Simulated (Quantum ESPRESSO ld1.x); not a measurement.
Results of a calculation; reference values are marked as such.
Question: These are the eigenvalues of the occupied orbitals of an atom or ion with whole-number occupations (eV). Level of theory: Dirac Kohn-Sham, LDA (Slater exchange, VWN5 correlation), spin-unpolarised, spherical densities, point nucleus (ld1.x of Quantum ESPRESSO 7.5).

| orbital | eigenvalue |
|---|---|
| 1s1/2 | -95727.4 |
| 2s1/2 | -17373.6 |
| 2p1/2 | -16711.2 |
| 2p3/2 | -14113.1 |
| 3s1/2 | -4269.67 |
| 3p1/2 | -3969.55 |
| 3p3/2 | -3383.95 |
| 3d3/2 | -2894.79 |
| 3d5/2 | -2771.60 |
| 4s1/2 | -1036.79 |
| 4p1/2 | -905.247 |
| 4p3/2 | -758.729 |
| 4d3/2 | -545.392 |
| 4d5/2 | -518.073 |
| 4f5/2 | -239.739 |
| 4f7/2 | -233.237 |
| 5s1/2 | -227.815 |
| 5p1/2 | -180.642 |
| 5p3/2 | -150.463 |
| 5d3/2 | -83.2674 |
| 5d5/2 | -79.2510 |
| 6s1/2 | -57.9075 |
| 6p1/2 | -45.6206 |

Which element is it, and in what charge state? The configuration may be excited. Open shells, if any, fill j = l - 1/2 first.

Answer: Z = 85, astatine, charge +4: At4+ in [Hg] 6p1. The list shows which subshells hold electrons but not how many an open one holds; the 1s level, -3517.9 hartree, gives Z - s = 83.9 by -(Z - s)^2/2, which with screening and relativity narrows Z to a few neighbours, and the depths of the outer levels then fix element, charge and occupations together.

Timing: the calculation behind this took 1.6 s on one thread (processor not recorded).
